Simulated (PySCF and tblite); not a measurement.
Values are calculated unless marked as measured or tabulated.
C5H5F3, numbered as in [CH:1]#[C:2][CH2:3][CH2:4][C:5]([F:6])([F:7])[F:8].

Geometries PBE0-D3(BJ)/def2-SVP; weights from PBE0-D3(BJ)/def2-TZVP energies and GFN2-xTB thermal corrections, with symmetry numbers and mirror pairs. Conformers within 4 kcal/mol (GFN2-xTB free energy) were kept, 7 at most. (PySCF 2.14, tblite 0.8.)

Torsions listed: C2–C3–C4–C5. Of a mirror pair one member is shown.

```json
{"conformer": "1", "shape": "72°", "symmetry": "C1 (pair)", "dipole D": "2.23"}
{"conformer": "2", "shape": "-179°", "symmetry": "Cs", "dipole D": "1.58"}
```

Q: Which of these conformers is the most populated at 298.15 K, and with what share?

A: Conformer 2, about 89 %.

Q: Give the DFT energies and free energies relative to the lowest, and all weights.

A: 
```csv
conformer,shape,E(DFT) kcal/mol,G(298.15 K) kcal/mol,weight %
1,72°,1.42,1.21,11.5
2,-179°,0.00,0.00,88.5
```

Q: How does its share change from 250 K to 373.15 K?

A: From 93 % to 82 %; the mixing entropy goes from 0.63 to 1.17 cal/(mol K).

Run time: the calculation behind this (13 atoms in its input) took 2.2 min of wall time on one thread of Intel Xeon 6975P-C. The host was shared with other jobs, which can slow a run.
